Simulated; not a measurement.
Ra XI, configuration [Xe] 4f14 5d10 (the NIST ground configuration).

All-electron calculation, scalar-relativistic Kohn-Sham, LDA (Slater exchange, Perdew-Wang correlation), spin-polarised, spherical densities, finite nucleus; Fermi nuclear charge, rms radius 5.7211 fm. Program: a radial shooting solver on a logarithmic mesh with Libxc functionals.

Energy parts (Ry):
| part | energy |
|---|---|
| total | -49851.7887 |
| kinetic | 57557.4572 |
| electron-nucleus | -124569.8703 |
| Hartree | 17998.6100 |
| exchange-correlation | -837.9855 |

Orbitals (lengths in bohr, moments of r in powers of bohr; <r^-3> diverges for s and p1/2):
| orbital | occ. | eigenvalue (Ry) | <r^-3> |
|---|---|---|---|
| 1s | 2 | -7657.007 | - |
| 2s | 2 | -1415.588 | - |
| 2p | 6 | -1195.523 | 39380 |
| 3s | 2 | -358.5803 | - |
| 3p | 6 | -296.7242 | 9385 |
| 3d | 10 | -239.0884 | 1084 |
| 4s | 2 | -95.32807 | - |
| 4p | 6 | -75.06481 | 2409 |
| 4d | 10 | -53.36164 | 251.0 |
| 4f | 14 | -29.89014 | 54.53 |
| 5s | 2 | -27.47244 | - |
| 5p | 6 | -21.33280 | 542.5 |
| 5d | 10 | -14.53507 | 45.72 |

The highest occupied level is 5d at -197.76 eV. The density falls to 0.001 e/bohr^3 at r = 2.29 bohr. The electron density at the nucleus is 4.825e+06 e/bohr^3 (large components only). For comparison, the ionisation energy in NIST's Atomic Spectra Database is 205 eV (theoretical). In exact Kohn-Sham theory the highest level is minus the ionisation energy, but local and semilocal functionals leave it too shallow, through self-interaction and a potential that decays too fast; potentials with the right tail come closer.

Beside tabulated values, note that scalar-relativistic runs lack spin-orbit coupling.

Timing: the calculation behind this needed 0.35 s (wall time) on one thread (processor not recorded).
